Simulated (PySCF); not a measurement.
H$_{8}$NSi$_{3}$, charge +1, singlet, geometry from GFN2-xTB (a state made from the parent by changing its charge); PySCF with CASSCF(4,6)/6-31G.

A correct input:

PySCF was given this input:
```python
from pyscf import gto, scf, mcscf
import numpy

mol = gto.Mole()
mol.atom = '''
    Si   -1.54868249    0.90151157   -0.06407349
    N    -0.10997640    0.06401893   -0.00455004
    Si   -0.01579456   -1.76042385    0.17783953
    Si    1.53206415    0.87778032   -0.11510706
    H    -1.51937114    2.34503068   -0.19784098
    H    -2.79615850    0.16710459    0.01929500
    H     0.74241324   -2.20379527   -0.98469839
    H    -1.41345001   -2.18804157    0.17403900
    H     0.65982180   -1.95986028    1.45361766
    H     2.21832194    0.48030641    1.10719260
    H     1.21568735    2.30316221   -0.18222102
    H     2.11635083    0.34380807   -1.33875934
'''
mol.basis = '6-31g'
mol.charge = 1
mol.verbose = 4
mol.build()

mf = scf.RHF(mol)
mf.kernel()
mc = mcscf.CASSCF(mf, 6, 4)
mc.fix_spin_(ss=0.0)
mc.kernel()
occ = numpy.linalg.eigvalsh(mc.fcisolver.make_rdm1(mc.ci, mc.ncas, mc.nelecas))[::-1]
ss = mc.fcisolver.spin_square(mc.ci, mc.ncas, mc.nelecas)[0]
print('natural occupations', occ.round(4), ' <S^2>', round(ss, 4))
```

It converges to -925.52504 Eh.

Edit:
```diff
 mf.kernel()
-mc = mcscf.CASSCF(mf, 6, 4)
+mc = mcscf.CASSCF(mf, 65, 4)
 mc.fix_spin_(ss=0.0)
```

### Question
What does the program do after this edit?

### Answer
The active space reaches past the basis. The run stops with an error: `AssertionError`.

Edit:
```diff
 mf.kernel()
-mc = mcscf.CASSCF(mf, 6, 4)
+mc = mcscf.CASSCF(mf, 4, 6)
 mc.fix_spin_(ss=0.0)
```

### Question
What does the program do after this edit?

### Answer
The numbers of orbitals and electrons are swapped; PySCF takes orbitals first. The run ends without an error, but with the wrong result: -925.48987 Eh against -925.52504 Eh for the correct input (22.07 kcal/mol).

Edit:
```diff
 mc.fix_spin_(ss=0.0)
+mc.max_cycle_macro = 1
 mc.kernel()
```

### Question
What happens when this is run?

### Answer
max_cycle_macro is too small. The run doesn't converge: `1-step CASSCF not converged,   1 macro ( 21 JK   4 micro) steps`.
